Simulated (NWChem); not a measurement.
```csv
,SMILES,formula,geometry optimised at
A,[OH2]->[Ag][SH],AgH3SO,PBE-D3(BJ)/def2-SVP
B,[F][Mg][NH2],MgNH2F,B3LYP/6-31G* (spherical d)
C,[Te]([SiH3])S,SiH4TeS,PBE0/def2-SVP
D,[O]([Zn][Br])[SiH3],ZnSiH3OBr,PBE0/def2-SVP
```

Question: Rank by dipole moment, lowest first, as NWChem gives it at M06-L/def2-SVP; def2 core potentials past Kr. Flexible species stand in one conformer each, which need not be the lowest.

Answer: D (0.17 D), C (1.40 D), B (2.18 D), A (7.36 D)
